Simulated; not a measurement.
Species: Ac. Configuration: [Rn] 6d1 7s2. Method: Dirac Kohn-Sham, relativistic LDA (MacDonald-Vosko exchange, VWN5 correlation), spin-unpolarised, spherical densities, finite nucleus; open shells fill j = l - 1/2 first; Fermi nuclear charge, rms radius 5.6697 fm; computed with a radial shooting solver on a logarithmic mesh with Libxc functionals.

Unscreened Slater integrals over Kohn-Sham orbitals (eV). Large and small components are both included. Empty in this configuration: 6d5/2.

integral,value
"F0(6d3/2,6d3/2)",7.2006
"F2(6d3/2,6d3/2)",3.6704
"F0(6d3/2,7s1/2)",6.2052
"G2(6d3/2,7s1/2)",2.4536
"F0(6d3/2,6p3/2)",8.6941
"F2(6d3/2,6p3/2)",3.9096
"G1(6d3/2,6p3/2)",4.2314
"G3(6d3/2,6p3/2)",2.6180
"F0(6d3/2,6p1/2)",8.9187
"G1(6d3/2,6p1/2)",3.3064
"F0(6d3/2,6d5/2)",6.9909
"F2(6d3/2,6d5/2)",3.5491
"G2(6d3/2,6d5/2)",3.5419
"G4(6d3/2,6d5/2)",2.3064
"F0(7s1/2,7s1/2)",5.6602
"F0(7s1/2,6p3/2)",6.9419
"G1(7s1/2,6p3/2)",0.77649
"F0(7s1/2,6p1/2)",7.0426
"G1(7s1/2,6p1/2)",0.47589
"F0(7s1/2,6d5/2)",6.0835
"G2(7s1/2,6d5/2)",2.5635
"F0(6p3/2,6p3/2)",11.935
"F2(6p3/2,6p3/2)",6.4977
"F0(6p3/2,6p1/2)",12.633
"G2(6p3/2,6p1/2)",6.5560
"F0(6p3/2,6d5/2)",8.3231
"F2(6p3/2,6d5/2)",3.5939
"G1(6p3/2,6d5/2)",3.7034
"G3(6p3/2,6d5/2)",2.2967
"F0(6p1/2,6p1/2)",13.524
"F0(6p1/2,6d5/2)",8.5150
"G3(6p1/2,6d5/2)",1.7724
"F0(6d5/2,6d5/2)",6.7990
"F2(6d5/2,6d5/2)",3.4512
"F4(6d5/2,6d5/2)",2.2440

The run behind this took 0.18 s of wall time on one thread (processor not recorded).
